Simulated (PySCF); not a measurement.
**Steps of a relaxation of [La(ox)]+**

[La(ox)]+ (singlet). PySCF 2.14.0, RKS PBE0, La def2-SVP with ECP46, O def2-SVP, C def2-SVP; non-relativistic Hamiltonian with scalar-relativistic core potentials where named; density fitting; no spin-orbit coupling. Origin of the start: template. Columns: position (Å) and force (eV/Å). Energies are counted from the last step; some of the 8 steps are shown. Forces carry noise of the integration grid, about 0.01 to 0.03 eV/Å.

Run from Python with OMP_NUM_THREADS=2. Where DIIS fails, smearing, a level shift and second-order steps follow.
It took 39 s on 2 threads of Intel(R) Xeon(R) 6975P-C (Granite Rapids) (shared host), from the converged density of the start.

```xyz
7
step 0  E = 2.671 eV
La    0.0000    0.0000   -1.2871     0.00    0.00    6.40
O     1.3300    0.0000    0.9003    -0.31    0.00   -4.95
O    -1.3300    0.0000    0.9003     0.31    0.00   -4.95
C     0.7800    0.0000    2.0503     0.48    0.00    4.92
C    -0.7800    0.0000    2.0503    -0.48    0.00    4.92
O     1.3500    0.0000    3.1503    -1.14    0.00   -3.17
O    -1.3500    0.0000    3.1503     1.14    0.00   -3.17
```

```xyz
7
step 2  E = 0.149 eV
La    0.0000    0.0000   -0.9133     0.00    0.00   -0.91
O     1.2752    0.0000    0.7509     0.03    0.00    2.09
O    -1.2752    0.0000    0.7509    -0.03    0.00    2.09
C     0.7830    0.0000    2.0896    -0.30    0.00   -2.05
C    -0.7830    0.0000    2.0896     0.30    0.00   -2.05
O     1.4085    0.0000    3.0736     0.72    0.00    0.41
O    -1.4085    0.0000    3.0736    -0.72    0.00    0.41
```

```xyz
7
step 5  E = 0.000 eV
La    0.0000    0.0000   -0.9117     0.00    0.00   -0.04
O     1.2731    0.0000    0.7932    -0.03    0.00    0.04
O    -1.2731    0.0000    0.7932     0.03    0.00    0.04
C     0.7843    0.0000    2.0690     0.09    0.00   -0.01
C    -0.7843    0.0000    2.0690    -0.09    0.00   -0.01
O     1.4377    0.0000    3.0510    -0.04    0.00   -0.01
O    -1.4377    0.0000    3.0510     0.04    0.00   -0.01
```

Question: Where does the relaxation end?

Answer: It converges at step 7 in C2v:
```xyz
7
step 7  E = 0
La    0.0000    0.0000   -0.9132
O     1.2725    0.0000    0.7933
O    -1.2725    0.0000    0.7933
C     0.7850    0.0000    2.0685
C    -0.7850    0.0000    2.0685
O     1.4353    0.0000    3.0521
O    -1.4353    0.0000    3.0521
```

Question: How did the contacts change?

Answer: 
| contact | start (Å) | end (Å) |
| --- | --- | --- |
| La1–O2 (ox) | 2.560 | 2.129 |
